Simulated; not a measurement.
Reactions of C$_{2}$H$_{8}$BGaO, SMILES `[BH2][GaH][O]CC`.

Computed with an electronic-structure code on PBE0-D4/def2-TZVP structures; ΔE is electronic, products minus reactants. CCSD(T)/CBS adds triple-zeta CCSD(T) − MP2 to the extrapolated MP2 energy (def2 sets, frozen cores). This one scheme is used for every species. For Ga, Se outer-core shells are correlated without core-valence functions, which leaves a few kJ/mol of doubt a bond. Scalar relativity is left out up to krypton. One conformer a species, not always the lowest.

**Question.** Order these by ΔE at CCSD(T)/CBS, lowest first. (An estimate is asked.)
A. `[BH2][GaH][O]CC` + H₂O → `[BH2][GaH][OH]` + `CCO`
B. `[BH2][GaH][O]CC` + H₂ → `[BH2][GaH2]` + `CCO`
C. `[BH2][GaH][O]CC` + `C[SeH]` → `CC[Se]C` + `[BH2][GaH][OH]`
D. `[BH2][GaH][O]CC` + `CB[SiH2]S` → `BS[SiH2]BC` + `CC[O][GaH2]`
E. `[BH2][GaH][O]CC` → `[BH2][GaH2]` + `CC=O`
F. `[BH2][GaH][O]CC` + H–F → `[BH2][GaH][F]` + `CCO`

**Answer.** D (-23.7 kcal/mol), C (-11.0 kcal/mol), F (-5.9 kcal/mol), A (+1.5 kcal/mol), B (+12.9 kcal/mol), E (+37.3 kcal/mol).

Largest T1 diagnostic: 0.015, for `[BH2][GaH][OH]`.

Wall times of runs on species here: PBE0-D4/def2-TZVP vibrational analysis (12 runs), 0.15 s to 2.8 min each. They ran on 2 to 4 threads of Arm Neoverse V1 or Arm Neoverse V2 (where recorded). Some shared hosts; development build.
